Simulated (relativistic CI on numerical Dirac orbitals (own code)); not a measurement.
# Ds⁵⁷⁺: computed level list

Calculated at this level of theory: Dirac-Coulomb-Breit CI, orbitals from a KLI potential per configuration, QED by a radiative potential, unscaled Slater integrals (own radial code, finite nucleus).

Configurations in the expansion (outside the closed core [Ar] 3d10): 4s²4p⁶4d¹⁰4f⁷, 4s²4p⁶4d⁹4f⁸, 4s²4p⁶4d¹⁰4f⁶5s, 4s²4p⁵4d¹⁰4f⁸, 4s²4p⁶4d¹⁰4f⁵5s², 4s²4p⁶4d¹⁰4f⁶5p, 4s4p⁶4d¹⁰4f⁸, 4s²4p⁶4d¹⁰4f⁶6s, 4p⁶4d¹⁰4f⁹, 4p⁶4d¹⁰4f⁷5s². Levels of other configurations are missing.

| No. | Configuration | Term | J | E (eV) | % | Next component (%) | jj configuration (%) |
| --- | --- | --- | --- | --- | --- | --- | --- |
| 41 | 4s²4p⁶4d¹⁰4f⁷ | ²G° | 9/2 | 80.9498 | 17 | 17 ⁶G° | 4f5/2^4 4f7/2^3 (95) |
| 42 | 4s²4p⁶4d¹⁰4f⁷ | ⁶G° | 11/2 | 81.4825 | 22 | 21 ⁴K° | 4f5/2^4 4f7/2^3 (96) |
| 43 | 4s²4p⁶4d¹⁰4f⁷ | ⁴K° | 15/2 | 81.6155 | 28 | 21 ⁴I° | 4f5/2^4 4f7/2^3 (99) |
| 44 | 4s²4p⁶4d¹⁰4f⁷ | ⁴G° | 7/2 | 81.6614 | 35 | 17 ⁴H° | 4f5/2^4 4f7/2^3 (96) |
| 45 | 4s²4p⁶4d¹⁰4f⁷ | ²I° | 13/2 | 82.0249 | 17 | 14 ⁴I° | 4f5/2^4 4f7/2^3 (96) |
| 46 | 4s²4p⁶4d¹⁰4f⁷ | ⁴I° | 15/2 | 82.2742 | 26 | 23 ²K° | 4f5/2^4 4f7/2^3 (98) |
| 47 | 4s²4p⁶4d¹⁰4f⁷ | ⁴D° | 5/2 | 82.4277 | 19 | 15 ⁶F° | 4f5/2^4 4f7/2^3 (94) |
| 48 | 4s²4p⁶4d¹⁰4f⁷ | ²H° | 9/2 | 82.5442 | 35 | 25 ⁴I° | 4f5/2^4 4f7/2^3 (97) |
| 49 | 4s²4p⁶4d¹⁰4f⁷ | ²M° | 19/2 | 82.9493 | 33 | 23 ⁴L° | 4f5/2^4 4f7/2^3 (98) |
| 50 | 4s²4p⁶4d¹⁰4f⁷ | ²L° | 17/2 | 83.0243 | 36 | 27 ²M° | 4f5/2^4 4f7/2^3 (97) |
| 51 | 4s²4p⁶4d¹⁰4f⁷ | ²I° | 13/2 | 83.7933 | 45 | 22 ⁴I° | 4f5/2^4 4f7/2^3 (98) |
| 52 | 4s²4p⁶4d¹⁰4f⁷ | ⁴L° | 17/2 | 83.9607 | 36 | 29 ⁴K° | 4f5/2^4 4f7/2^3 (99) |
| 53 | 4s²4p⁶4d¹⁰4f⁷ | ⁴H° | 9/2 | 84.8248 | 28 | 15 ⁴G° | 4f5/2^4 4f7/2^3 (96) |
| 54 | 4s²4p⁶4d¹⁰4f⁷ | ⁴D° | 3/2 | 85.0192 | 31 | 24 ⁴F° | 4f5/2^4 4f7/2^3 (89) |
| 55 | 4s²4p⁶4d¹⁰4f⁷ | ⁴H° | 11/2 | 85.1425 | 27 | 18 ⁴I° | 4f5/2^4 4f7/2^3 (95) |
| 56 | 4s²4p⁶4d¹⁰4f⁷ | ⁴H° | 13/2 | 85.1601 | 20 | 19 ²K° | 4f5/2^4 4f7/2^3 (94) |
| 57 | 4s²4p⁶4d¹⁰4f⁷ | ⁴F° | 7/2 | 85.8022 | 24 | 15 ⁴D° | 4f5/2^4 4f7/2^3 (94) |
| 58 | 4s²4p⁶4d¹⁰4f⁷ | ⁴G° | 5/2 | 86.2041 | 40 | 40 ²F° | 4f5/2^4 4f7/2^3 (92) |
| 59 | 4s²4p⁶4d¹⁰4f⁷ | ⁴D° | 1/2 | 86.6351 | 49 | 34 ²P° | 4f5/2^4 4f7/2^3 (91) |
| 60 | 4s²4p⁶4d¹⁰4f⁷ | ⁴F° | 3/2 | 87.0610 | 27 | 24 ⁴D° | 4f5/2^4 4f7/2^3 (87) |
| 61 | 4s²4p⁶4d¹⁰4f⁷ | ⁴H° | 7/2 | 87.3096 | 27 | 17 ⁴F° | 4f5/2^4 4f7/2^3 (94) |
| 62 | 4s²4p⁶4d¹⁰4f⁷ | ²I° | 11/2 | 88.4983 | 24 | 22 ²H° | 4f5/2^4 4f7/2^3 (95) |
| 63 | 4s²4p⁶4d¹⁰4f⁷ | ²I° | 13/2 | 88.5981 | 20 | 19 ²K° | 4f5/2^4 4f7/2^3 (96) |
| 64 | 4s²4p⁶4d¹⁰4f⁷ | ⁴D° | 5/2 | 88.7998 | 41 | 19 ⁴P° | 4f5/2^4 4f7/2^3 (96) |
| 65 | 4s²4p⁶4d¹⁰4f⁷ | ⁴K° | 15/2 | 89.0490 | 29 | 26 ²K° | 4f5/2^4 4f7/2^3 (98) |
| 66 | 4s²4p⁶4d¹⁰4f⁷ | ²G° | 7/2 | 89.3123 | 33 | 22 ⁴G° | 4f5/2^4 4f7/2^3 (94) |
| 67 | 4s²4p⁶4d¹⁰4f⁷ | ²L° | 17/2 | 90.2444 | 30 | 29 ²M° | 4f5/2^4 4f7/2^3 (96) |
| 68 | 4s²4p⁶4d¹⁰4f⁷ | ⁴G° | 9/2 | 90.4120 | 29 | 25 ²G° | 4f5/2^4 4f7/2^3 (95) |
| 69 | 4s²4p⁶4d¹⁰4f⁷ | ²M° | 19/2 | 91.4250 | 44 | 34 ⁴L° | 4f5/2^4 4f7/2^3 (95) |
| 70 | 4s²4p⁶4d¹⁰4f⁷ | ⁴G° | 11/2 | 92.5718 | 29 | 21 ²H° | 4f5/2^4 4f7/2^3 (95) |

Energies count from the lowest computed level; ° marks odd parity. Filled j subshells are mostly left out of the jj labels.

The mean weight of the leading LS term, summed over parents, in these 30 levels is 30 %, and that of the leading jj configuration (from the same eigenvectors) 95 %, so jj coupling describes them better and the LS labels are nominal.

At this charge energies of transitions that change n are usually good to better than 1 %, and those within a shell (Δn = 0) to a few per cent.

LS names give the leading component of a level, which can be under half, so a name can repeat, a term be missing and a line seem to break the LS rules.

The run behind this needed 9.8 s (wall time) on one thread (processor not recorded).
